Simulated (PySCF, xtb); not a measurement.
Ga(Cl)3(NH3) anion (Cl3GaH3N), SMILES N.[Cl][Ga]([Cl])[Cl] (of its parts, which are bonded in the computed structure), charge -1, multiplicity 2.

Harmonic wavenumbers (cm⁻¹) from GFN2-xTB (xtb 6.7.1) at its own minimum, in rising order: 23, 31, 33, 101, 109, 110, 144, 193, 194, 229, 283, 284, 1107, 1523, 1523, 3399, 3451, 3451.

Question: What does PBE-D3(BJ)/def2-SVPD run with PySCF give at its own minimum? (Estimate from the structure and the level; the computed values follow.)

Answer: 46, 46, 101, 133, 134, 139, 199, 238, 238, 316, 567, 568, 961, 1540, 1540, 3351, 3522, 3522. Paired by order, the mean absolute difference is 76 cm⁻¹ and the zero-point energies are 23.1 and 24.5 kcal/mol.
